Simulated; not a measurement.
Correlation energies from several functionals, in hartree. Species: F7+ [He]; Mc [Rn] 5f14 6d10 7s2 7p3. Method: non-relativistic Kohn-Sham, PBE, spin-polarised, spherical densities, point nucleus; computed with a radial shooting solver on a logarithmic mesh with Libxc functionals. Every spin shell is full or empty, so the densities are truly spherical. Functionals are evaluated on that one density, not self-consistently.

| functional | F7+ | Mc |
|---|---|---|
| PW92 | -0.19582 | -12.518 |
| VWN5 | -0.19681 | -12.566 |
| PZ | -0.19559 | -12.535 |
| Wigner | -0.10897 | -6.1785 |
| Chachiyo | -0.19317 | -12.395 |
| PBEsol | -0.061545 | -8.4608 |
| PW91 | -0.060557 | -8.1368 |
| AM05 | -0.17069 | -11.885 |
| OP (B88) | -0.075772 | -6.3060 |
| TPSS | -0.048561 | -7.6107 |
| revTPSS | -0.050650 | -7.6634 |
| SCAN | -0.043818 | -7.6690 |
| r2SCAN | -0.043818 | -7.6711 |
| B95 | -0.072126 | -9.5406 |
| Tao-Mo | -0.033062 | -7.4853 |

Of two timed runs behind this, the shorter needed 0.11 s of wall time and the longer 0.55 s, on one thread (processor not recorded).
